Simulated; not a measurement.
# Reading a saddle point

A first-order saddle point of CH$_{5}$Cl$_{2}$Ga, singlet, PBE0-D4/def2-TZVP, with one imaginary mode of 823i cm⁻¹:

Ga1  (0.051, 0.413, 0.496)
Cl2  (-1.152, -1.493, 1.599)
C3  (0.063, 0.117, -1.426)
Cl4  (-0.589, 2.196, 1.494)
H5  (0.275, -1.048, 1.726)
H6  (1.172, -0.382, 1.481)
H7  (0.767, 0.800, -1.903)
H8  (-0.935, 0.309, -1.822)
H9  (0.348, -0.911, -1.646)
(Å)

Computed with an electronic-structure code (basis: def2-TZVPP and def2-QZVPP); correlated methods freeze the cores. Filled d shells of the heavier atoms are correlated. The def2 sets are not built for correlating such inner shells, so the correlated values are less sure here. Extrapolation: Hartree–Fock as exp(−7.88 √X), correlation as X^−2.97.

(1) Which contacts change along the imaginary mode, and what lies on either side? (Judge from chemistry; the calculation decides.)

(2) Which side is lower, and how far does the saddle lie above each? (To be estimated.)

T1 diagnostic: at most 0.012.

Results:

(1) The calculation gives: The step is CH₃Cl₂Ga ([CH3][Ga]([Cl])[Cl]) + H₂ → CH₄ClGa ([CH3][GaH][Cl]) + HCl, with the molecules in contact on both sides. Shortening one way: Ga1–H6, Cl2–H5; lengthening the same way: Ga1–Cl2, H5–H6.
| pair | one side (Å) | saddle (Å) | other side (Å) |
| --- | --- | --- | --- |
| Ga1–H6 | 2.74 | 1.69 | 1.56 |
| Cl2–H5 | 3.30 | 1.50 | 1.30 |
| Ga1–Cl2 | 2.14 | 2.51 | 2.78 |
| H5–H6 | 0.75 | 1.14 | 3.44 |

(2) By the calculation: The side with Ga1–Cl2, H5–H6 short is lower by 0.883 eV; the saddle lies 1.472 eV above it and 0.589 eV above the other (CCSD(T) at an estimated basis limit (MP2 extrapolated from triple and quadruple zeta, plus CCSD(T) − MP2 in triple zeta); electronic energies).

Labels in which every atom is bracketed show which atoms are joined, not bond orders.

For scale, one of the runs: CCSD(T)/def2-TZVPP, 233 basis functions, launched by `dft run in.yaml --threads 8 --pin off --events-out ev --progress --plain --max-ram 19148MiB`. Hardware: 8 CPU threads of an Arm Neoverse V1, shared host. Wall time 81 s; peak host memory 3.9 GiB.
